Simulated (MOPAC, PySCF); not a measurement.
C₅H₈, SMILES `C#CCCC`, neutral singlet in the gas phase. 

Cartesian coordinates (Å):
SMILES: C(C)CC#C
```xyz
13

C      2.9963    -0.0840     0.4500
C      1.8897    -0.1396    -0.0113
C      0.5339    -0.1974    -0.5401
C     -0.5372     0.1692     0.4991
C     -1.9456     0.1007    -0.0804
H      3.9778    -0.0366     0.8524
H      0.3400    -1.2045    -0.9233
H      0.4539     0.4770    -1.3989
H     -0.3325     1.1736     0.8767
H     -0.4464    -0.5069     1.3522
H     -2.0611     0.7894    -0.9209
H     -2.1759    -0.9045    -0.4417
H     -2.6930     0.3636     0.6697
```
Charge 0, multiplicity 1.

All levels are single points at this geometry (B3LYP-D3(BJ)/def2-TZVP); Pople sets use spherical d functions. Orbital energies aren't observables, and empty levels follow the basis.

B3LYP/6-31G* in PySCF gives dipole (D) = 0.74.

**Question.** Estimate the dipole (D) from each of these levels: B3LYP-D3(BJ)/def2-TZVP in PySCF; M06-2X/6-31G* in PySCF; SVWN5/6-31G* in PySCF; HF/3-21G in PySCF; HF/6-31G* in PySCF; PM3 in MOPAC; PM6 in MOPAC; PM7 in MOPAC.

**Answer.** 
| level | dipole (D) |
|---|---|
| B3LYP-D3(BJ)/def2-TZVP in PySCF | 0.89 |
| M06-2X/6-31G* in PySCF | 0.71 |
| SVWN5/6-31G* in PySCF | 0.82 |
| HF/3-21G in PySCF | 0.75 |
| HF/6-31G* in PySCF | 0.68 |
| PM3 in MOPAC | 0.39 |
| PM6 in MOPAC | 1.09 |
| PM7 in MOPAC | 0.99 |
